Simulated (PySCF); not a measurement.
CH₇FSi₂, SMILES F[SiH2]C[SiH3]. Heavy atoms are numbered as in [SiH3:1][CH2:2][SiH2:3][F:4]. Hydrogens are named by the atom that carries them.

Geometry optimised at PBE-D3(BJ)/def2-SVP. The values are those of a single conformer.

Method: PBE/def2-TZVP in PySCF.

ESP charges are fitted to the potential on shells at 1.4 to 2.0 van der Waals radii. Atomic charges (e), one atom of each kind:

| atom | meta-Löwdin | IAO | ESP fit | Mulliken | Löwdin |
|---|---|---|---|---|---|
| Si1 (SiH3) | 0.43 | 0.56 | 0.25 | (withheld) | 0.22 |
| C2 (CH2) | -0.69 | -0.85 | -0.37 | -0.41 | -0.53 |
| Si3 (SiH2) | 0.89 | 1.04 | 0.48 | (withheld) | 0.17 |
| F4 | -0.49 | -0.52 | -0.25 | -0.31 | -0.01 |
| H on Si1 | -0.08 | -0.11 | -0.06 | (withheld) | -0.03 |
| H on C2 | 0.15 | 0.17 | 0.14 | 0.14 | 0.16 |
| H on Si3 | -0.10 | -0.14 | -0.08 | -0.04 | -0.03 |

Fill in the missing entries. (An estimate is asked for; the answer gives what the named calculation found.)


- Si1 (SiH3), Mulliken: 0.13
- Si3 (SiH2), Mulliken: 0.44
- H on Si1, Mulliken: -0.02

Give the Mayer and Wiberg (Löwdin basis) orders of the bonds. (Estimate from the structure and the level; the computed values follow.)


| bond | Mayer | Wiberg |
|---|---|---|
| Si1–C2 | 0.98 | 1.21 |
| C2–Si3 | 1.01 | 1.22 |
| Si3–F4 | 1.09 | 1.68 |
